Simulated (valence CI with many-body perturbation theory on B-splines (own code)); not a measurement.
## Questions on Ts LXXXV

Level of theory: configuration interaction combined with many-body perturbation theory (CI+MBPT): five valence electrons over a frozen Dirac-Fock core [Ar] 3d10, a basis of 11 s, 11 p, 10 d, 8 f, 5 g, 2 h functions for each j, with the one-electron correlation potential Σ1, the two-electron term Σ2, the three-electron term Σ3, Breit, model QED; selected CI, second order for the rest, scaled by the run's own slope (own B-spline code, finite nucleus).

No measured spectrum was set against this ion. As an estimate, large intervals hold to a few tenths of a per cent, small ones and those within an open d or f shell to about a per cent. Among the levels kept, up to 2300 cm⁻¹ of a level comes from second order outside the variational space, and about a tenth of that is noise between levels of different J, which matters for small intervals. The start configuration was taken from a lighter ion of the sequence.

Levels are named by their leading jj configuration (3d3/2^4 stands for four electrons in 3d with j = 3/2), which in mixed levels can hold well under half, so a name can repeat and another be missing.

Rates and lifetimes use the calculated energies. Strong lines usually hold to 10 to 20 %, long lifetimes can be off by a factor of two.

Task: What is the ground level?

Result: (4s^2 4p1/2^2 4p3/2) J=3/2, composition 50 % 4s2 4p3 2P° + 28 % 4s2 4p3 2D° + 23 % 4s2 4p3 4S°, g = 1.322.

Task: How well does LS coupling describe the low levels?

Result: Among the lowest 20 levels the leading LS term, summed over configurations, holds 55 % on average. For single configurations the figures are 55 % in LS and 98 % in jj coupling. Terms mix most in the J = 5/2 level at 545.2 eV, where the leading one holds 37 %.

Task: Name the longest-lived excited levels whose lifetime is computed, and their main decay.

Result: (4s^2 4p1/2 4p3/2 4d5/2) J=9/2 at 1768.2 eV lives 186 ps, mostly by E2 to (4s^2 4p1/2^2 4d5/2) J=5/2; (4s^2 4p1/2 4p3/2^2) J=1/2 at 1253.0 eV lives 85.1 ps, mostly by M1 to (4s^2 4p1/2^2 4p3/2) J=3/2.

Task: What is the ionisation energy?

Result: 7410.7 eV.

Task: Among levels below 2735.3 eV, which E1 lines absorb most strongly from the ground level?

Result: to (4s^2 4p1/2 4p3/2 4d3/2) J=5/2 at 0.7818 nm, f = 1.04; to (4s^2 4p1/2 4p3/2 4d3/2) J=3/2 at 0.7798 nm, f = 1.01; to (4s 4p1/2^2 4p3/2^2) J=3/2 at 0.8348 nm, f = 0.478.

Task: Where does the other parity begin?

Result: At (4s^2 4p1/2^2 4d3/2) J=3/2, 319.5 eV.

Time and hardware: the calculation behind this took 4.7 min on one thread of Arm Neoverse V1. The host was shared, so the time is rough.
